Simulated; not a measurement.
Breaking the B1–H2 bond in BClH2 (SMILES BCl) (multiplicity 1 held, fragments rigid). Energies count from the point at 1.185 Å.
Geometry at that point (charge 0, multiplicity 1):
| atom | x (Å) | y (Å) | z (Å) |
|---|---|---|---|
| B | -0.0167 | -0.3990 | -1.1183 |
| H | -1.0656 | -0.4900 | -1.6631 |
| H | 1.0164 | -0.6832 | -1.6253 |
| Cl | 0.0078 | 0.1864 | 0.5224 |

Restricted levels (R-, RO-) in cc, def2 and unpolarised 6-31G sets keep to the state of the molecule at rest. Unrestricted levels (U-) break spin symmetry where that is lower. Curves can end on different states.

The values were computed with an electronic-structure code (Gaussian orbitals).

### Question
One of these levels gives 571.2 kJ/mol for the energy at R = 3.793 Å. Which?
(A) R-r2SCAN/cc-pV(T+d)Z
(B) U-B3LYP/cc-pV(T+d)Z
(C) U-HF/cc-pV(T+d)Z

### Answer
A, R-r2SCAN/cc-pV(T+d)Z. The others give 368.5 (U-HF/cc-pV(T+d)Z), 453.0 (U-B3LYP/cc-pV(T+d)Z)

Doubts at one or more of the structures used: a spin-contaminated determinant (U-HF/cc-pV(T+d)Z, U-B3LYP/cc-pV(T+d)Z); a restricted determinant that unrestricted orbitals would lower (R-r2SCAN/cc-pV(T+d)Z).

The program is a code for electronic structure.
